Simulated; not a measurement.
Reactions of AlBH$_{7}$NSi (`[BH2][Al]([NH2])[SiH3]`).

Computed with an electronic-structure code on PBE0-D4/def2-TZVP structures; ΔE is electronic, products minus reactants. CBS: MP2 limit from def2 TZ/QZ plus the TZ coupled-cluster correction, frozen cores. This one scheme is used for every species. Functionals use def2-TZVPP. B3LYP here is the variant with VWN-RPA as its local correlation; programs differ in this. Elements past krypton have def2 core potentials. For Te outer-core shells are correlated without core-valence functions, which leaves a few kJ/mol of doubt a bond. Each species was taken in one conformer, which may not be the lowest.

| reaction | PBE0-D4 (kJ/mol) | CCSD/CBS(def2) (kJ/mol) | B2PLYP (kJ/mol) | B3LYP-D4 (kJ/mol) | CCSD(T)/CBS(def2) (kJ/mol) |
| --- | --- | --- | --- | --- | --- |
| `[BH2][Al]([NH2])[SiH3]` + `FBOC[SiH3]` → `[NH2][Al]([SiH3])[CH2][SiH3]` + `BOBF` | -267 | -274 | -274 | -268 | -275 |
| `[BH2][Al]([NH2])[SiH3]` + `CB(O)O` → `BB(C)O` + `[NH2][Al]([OH])[SiH3]` | -11 | -17 | -19 | -19 | -17 |
| `[BH2][Al]([NH2])[SiH3]` + `C[SiH](F)[SiH2]Cl` → `F[SiH]([SiH3])[SiH2]Cl` + `[BH2][Al]([CH3])[NH2]` | 21 | 19 | 19 | 17 | 19 |
| `[BH2][Al]([NH2])[SiH3]` + `N=C(N)O` → `[BH2][Al]([NH2])[NH2]` + `N=C(O)[SiH3]` | -60 | -89 | -86 | -81 | -89 |
| `[BH2][Al]([NH2])[SiH3]` + NH₃ → `[BH2][Al]([NH2])[NH2]` + SiH₄ | -62 | -81 | -83 | -78 | -78 |
| `[BH2][Al]([NH2])[SiH3]` + `CC(O)F` → `[NH2][AlH][SiH3]` + `BOC(C)F` | -163 | -167 | -175 | -174 | -168 |
| `[BH2][Al]([NH2])[SiH3]` + `C=CCl` → `[BH2][Al]([NH2])[C](=C)Cl` + SiH₄ | 0 | -13 | -13 | -14 | -13 |
| `[BH2][Al]([NH2])[SiH3]` + CH₃OH → `C[O][Al]([NH2])[SiH3]` + BH₃ | -148 | -161 | -167 | -165 | -160 |
| `[BH2][Al]([NH2])[SiH3]` + H₂Te → `B[TeH]` + `[NH2][AlH][SiH3]` | -110 | -109 | -114 | -110 | -113 |
| `[BH2][Al]([NH2])[SiH3]` + `O[SiH3]` → `[BH2][Al]([SiH3])[O][SiH3]` + NH₃ | -63 | -68 | -67 | -69 | -67 |

Largest T1 diagnostic: 0.015, for `B[TeH]`.

Wall times of runs on species here (3 to 15 atoms): PBE0-D4/def2-TZVPP single point (27 runs), 0.25 to 10 s each on 2 to 4 threads, plus one NVIDIA H100 GPU for one of the runs; PBE0-D4/def2-TZVP vibrational analysis (21 runs), 1.5 s to 3.9 min each on 2 to 4 threads. They ran on various AMD EPYC, Arm Neoverse and Intel Xeon processors (where recorded). Some hosts and some GPUs were shared, and the program was a development build.
